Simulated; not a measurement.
Correlation energies from several functionals, in hartree. Species: K [Ar] 4s1; No15+ [Hg] 5f7; Cn [Rn] 5f14 6d10 7s2; Ne3+ [He] 2s2 2p3; Co4+ [Ar] 3d5. Calculated with a radial shooting solver on a logarithmic mesh with Libxc functionals: non-relativistic Kohn-Sham, r2SCAN, spin-polarised, spherical densities, point nucleus; meta-GGA in the generalised Kohn-Sham scheme. Every spin shell is full or empty, so the densities are truly spherical. Functionals are evaluated on that one density, not self-consistently.

[
 {"functional": "PW92", "K": "-1.4888", "No15+": "-9.9483", "Cn": "-12.205", "Ne3+": "-0.51027", "Co4+": "-2.0656"},
 {"functional": "VWN5", "K": "-1.4956", "No15+": "-9.9866", "Cn": "-12.251", "Ne3+": "-0.51321", "Co4+": "-2.0760"},
 {"functional": "PZ", "K": "-1.4862", "No15+": "-9.9555", "Cn": "-12.223", "Ne3+": "-0.50130", "Co4+": "-2.0531"},
 {"functional": "Chachiyo", "K": "-1.4627", "No15+": "-9.8507", "Cn": "-12.085", "Ne3+": "-0.49353", "Co4+": "-2.0262"},
 {"functional": "PBE", "K": "-0.73192", "No15+": "-5.8337", "Cn": "-7.4228", "Ne3+": "-0.19943", "Co4+": "-1.0450"},
 {"functional": "PBEsol", "K": "-0.84970", "No15+": "-6.5028", "Cn": "-8.2435", "Ne3+": "-0.24136", "Co4+": "-1.2018"},
 {"functional": "P86", "K": "-0.83449", "No15+": "-6.5620", "Cn": "-8.2968", "Ne3+": "-0.22271", "Co4+": "-1.1857"},
 {"functional": "PW91", "K": "-0.80020", "No15+": "-6.2789", "Cn": "-7.9270", "Ne3+": "-0.22551", "Co4+": "-1.1447"},
 {"functional": "AM05", "K": "-1.3538", "No15+": "-9.4287", "Cn": "-11.581", "Ne3+": "-0.45645", "Co4+": "-1.8988"},
 {"functional": "OP (B88)", "K": "-0.75276", "No15+": "-4.9072", "Cn": "-6.1741", "Ne3+": "-0.22995", "Co4+": "-1.0382"},
 {"functional": "TPSS", "K": "-0.73466", "No15+": "-5.8331", "Cn": "-7.4180", "Ne3+": "-0.20489", "Co4+": "-1.0495"},
 {"functional": "Tao-Mo", "K": "-0.67620", "No15+": "-5.7307", "Cn": "-7.2939", "Ne3+": "-0.17287", "Co4+": "-0.98809"}
]

Time and hardware: 5 timed runs behind this took 0.09 to 0.36 s of wall time each (median 0.17 s), on one thread (processor not recorded).
